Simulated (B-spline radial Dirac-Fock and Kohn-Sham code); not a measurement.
Model: relaxed Dirac-Fock hole states (ΔSCF) with Breit and QED corrections and a finite nucleus. Program: a radial finite-basis atomic code. Free neutral atoms.

Task: Order these X-ray lines by photon energy, lowest first.
A. Tl Lγ1
B. Hg Lγ6
C. Sr Kβ1
D. Tl Lℓ
E. Am Lη
F. Pm Lγ5

Result: F (6672.4 eV), D (8944.2 eV), B (14201.0 eV), A (14288.4 eV), C (15832.3 eV), E (16810.4 eV).

Values without a named source are computed, but for edge energies of neutral atoms, which are taken from tables.
